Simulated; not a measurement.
Values are calculated unless marked as measured or tabulated.
Spin polarisation of the 6d3 shell in the seaborgium ion Sg+. Start: [Rn] 5f14 6d(up 1.5, down 1.5) 7s2; electrons of 6d are moved from spin down to spin up, other shells keep equal spins. Code: a radial shooting solver on a logarithmic mesh with Libxc functionals. Model: scalar-relativistic Kohn-Sham, BLYP, spin-polarised, spherical densities, finite nucleus; Fermi nuclear charge, rms radius of each element as measured or else 0.836 A^(1/3) + 0.57 fm.

moment (Bohr magnetons) = 0: E - E(0) (eV) 0.000; e(6d up) (eV) -11.716; e(6d down) (eV) -11.716; 7s down minus up (eV) 0.000; 5f down minus up (eV) 0.000
moment (Bohr magnetons) = 0.75: E - E(0) (eV) -0.072; e(6d up) (eV) -11.897; e(6d down) (eV) -11.515; 7s down minus up (eV) 0.308; 5f down minus up (eV) 0.079
moment (Bohr magnetons) = 1.5: E - E(0) (eV) -0.286; e(6d up) (eV) -12.057; e(6d down) (eV) -11.299; 7s down minus up (eV) 0.611; 5f down minus up (eV) 0.158
moment (Bohr magnetons) = 2.25: E - E(0) (eV) -0.639; e(6d up) (eV) -12.193; e(6d down) (eV) -11.069; 7s down minus up (eV) 0.902; 5f down minus up (eV) 0.236
moment (Bohr magnetons) = 3: E - E(0) (eV) -1.127; e(6d up) (eV) -12.305; e(6d down) (eV) -10.829; 7s down minus up (eV) 1.179; 5f down minus up (eV) 0.313

At moment 3 the spin-polarisation energy is -1.127 eV and the 6d exchange splitting 1.476 eV, that is 0.492 eV per Bohr magneton; E = -I m^2/4 would give I = 0.501 eV.

Time and hardware: 5 timed runs behind this took 0.33 to 0.43 s of wall time each (median 0.35 s), on one thread (processor not recorded).
